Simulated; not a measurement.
Input (CCSD(T)/def2-SVPD):

Input:
```yaml
crystal:
  periodic: [false, false, false]
  atoms:
    - {symbol: Ge, position_ang: [0.00055146, -0.00516327, 0.54068547]}
    - {symbol: Cl, position_ang: [1.17608187, 1.39339809, -0.49682065]}
    - {symbol: Cl, position_ang: [-1.17711991, -1.38367900, -0.52094022]}
basis:
  gaussian:
    orbitals: def2-SVPD
total_charge: 1
magnetization: {spin_polarized: true, initial_magnetization: 1}
correlation: {method: ccsd_t, electrons: outside_noble_gas}
```

Output:

```
Functional definition: HF
integrals: 0.16 GiB planned
857 factors; integrals over basis functions are off by at most 2.6e-4 eV
mean field: 0.42 GiB planned
mean field evaluation 1: about -81456.4346 eV, gradient 1.9e1 eV
mean field evaluation 2: about -81456.4391 eV, gradient 1.9e1 eV
mean field evaluation 4: about -81459.1478 eV, gradient 2.3e0 eV
mean field evaluation 8: about -81459.2341 eV, gradient 1.4e-1 eV
mean field evaluation 16: about -81459.2058 eV, gradient 1.1e0 eV
mean field evaluation 32: about -81456.1871 eV, gradient 3.1e-3 eV
mean field evaluation 64: about -81456.1871 eV, gradient 6.7e-3 eV
mean field -81459.23485675 eV, -2993.5716659329 hartree, gradient 5.7e-6 eV, S^2 0.770315; 2 other end points of the search recorded, 0 dependent functions left out
determinant -81459.23485675 eV, -2993.5716659329 hartree, with singles and doubles -81469.39939683 eV, -2993.9452058914 hartree
determinant -81456.18712876 eV, -2993.4596639953 hartree, with singles and doubles -81466.81787080 eV, -2993.8503365594 hartree
determinant -81456.04252444 eV, -2993.4543498844 hartree, with singles and doubles -81466.66633494 eV, -2993.8447677193 hartree
24 core orbitals not correlated
reference -81459.23485675 eV, -2993.5716659329 hartree; 9, 8 occupied and 59, 60 virtual orbitals, 857 factors
second order -9.36661604 eV of doubles, -0.00000000 eV of singles
coupled cluster: 0.35 GiB planned
cycle   1  -10.16241170 eV  change   -2.1e-1 eV  update   2.0e-2
cycle   2  -10.17718177 eV  change   -1.5e-2 eV  update   4.9e-3
cycle   3  -10.17857815 eV  change   -1.4e-3 eV  update   2.2e-3
cycle   4  -10.17947566 eV  change   -9.0e-4 eV  update   9.4e-4
cycle   5  -10.17958686 eV  change   -1.1e-4 eV  update   5.8e-4
cycle   6  -10.17999975 eV  change   -4.1e-4 eV  update   2.9e-4
cycle   7  -10.17998600 eV  change    1.4e-5 eV  update   9.8e-5
cycle   8  -10.17998418 eV  change    1.8e-6 eV  update   3.9e-5
cycle   9  -10.17997436 eV  change    9.8e-6 eV  update   1.6e-5
perturbative correction -0.37266238 eV, -0.0136950898 hartree
Total energy: -81469.78749349 eV, -2993.9594681803 hartree
```
